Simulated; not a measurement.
The numbers below are computed, except where a source is named.
Species: Po+. Configuration: [Hg] 6p2.5 6d0.5 (fractional occupations, a model configuration).

Code: a radial shooting solver on a logarithmic mesh with Libxc functionals. Model: scalar-relativistic Kohn-Sham, XLYP, spin-unpolarised, spherical densities, point nucleus.

Energy parts (hartree):
total: -22194.4552
kinetic: 25279.7263
electron-nucleus: -55526.2485
Hartree: 8456.7508
exchange-correlation: -404.6838

Orbitals (lengths in bohr, moments of r in powers of bohr; <r^-3> diverges for s and p1/2):
orbital	occ.	eigenvalue (hartree)	<r^-3>
1s	2	-3429.262	-
2s	2	-619.2230	-
2p	6	-528.0858	32600
3s	2	-150.5628	-
3p	6	-124.6282	7633
3d	10	-99.02953	911.5
4s	2	-35.29569	-
4p	6	-26.80359	1903
4d	10	-17.23685	202.3
4f	14	-6.73485	42.12
5s	2	-6.69183	-
5p	6	-4.27370	376.0
5d	10	-1.58991	27.61
6s	2	-0.96768	-
6p	2.5	-0.51676	39.82
6d	0.5	-0.15534	1.061

The highest occupied level is 6d at -4.227 eV. Summed over all electrons, <r^2> = 71.66 bohr^2, which gives a Langevin (diamagnetic) susceptibility term of -56.8 x 10^-6 cm^3/mol. The density falls to 0.001 e/bohr^3 at r = 4.53 bohr.

Run on one thread of a shared host, so times are rough (Intel(R) Xeon(R) Platinum 8259CL CPU @ 2.50GHz): 0.28 s of CPU time, 0.28 s wall, 14 iterations on 2648 mesh points.
